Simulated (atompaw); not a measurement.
# How hard is this rubidium PAW (atompaw) potential?

```
Element                 : rubidium (Rb)
Generator               : atompaw 4.2.0.5
Type                    : PAW
Functional              : PBE
Relativity              : scalar-relativistic
Frozen core             : [Ar] 3d10
Valence charge          : 9
Reference configuration : 4s2 4p6 5s1 5p0
Partial waves           : 4s (bound): rc 1.70 bohr; 5s (bound): rc 3.00 bohr; 4p (bound): rc 2.80 bohr; 5p (bound, empty): rc 3.00 bohr; 4d channel at 0.35 Ry: rc 2.90 bohr; 4d channel at 2.5 Ry: rc 3.00 bohr
Local potential         : bessel scheme, radius 2.65 bohr
Core correction         : smooth core density matched at 2.20 bohr
Augmentation charge     : sinc compensation charge, radius 2.90 bohr; PAW radius 3.00 bohr; waves and projectors: custom polynom2 7 10 vanderbiltortho
```

The pseudo-atom Hamiltonian at the reference potential is diagonalised in spherical Bessel functions j_l(qr) that vanish at 20 bohr, with q² up to the cutoff. All-electron valence levels (Ry): 4s -2.3441, 5s -0.1640, 4p -1.1733, 5p -0.0550.

How do the lowest levels (Ry) of each channel move with the cutoff, and are there ghosts?

```tsv
cutoff (Ry)	s #1	s #2	p #1	p #2	p #3	d #1	f #1	Σ f·Δε (mRy)
8	-2.3419	-0.1638	-1.1306	-0.0540	0.0543	0.0048	0.0811	261.4
12	-2.3433	-0.1639	-1.1680	-0.0544	0.0539	0.0038	0.0811	33.8
21	-2.3441	-0.1640	-1.1721	-0.0546	0.0539	0.0036	0.0811	7.4
30	-2.3441	-0.1640	-1.1728	-0.0546	0.0539	0.0035	0.0811	3.4
45	-2.3441	-0.1640	-1.1732	-0.0546	0.0539	0.0035	0.0811	0.9
55	-2.3441	-0.1640	-1.1733	-0.0546	0.0539	0.0035	0.0811	0.5
400	-2.3441	-0.1640	-1.1733	-0.0546	0.0539	0.0035	0.0811	0.0
```

Result: no extra level below or beside the all-electron valence levels (s, p, d, f tested); 10 mRy is reached at 21 Ry and 1 mRy at 45 Ry.

Timing: the atompaw run behind this took 23 s (wall time) on one thread (processor not recorded).
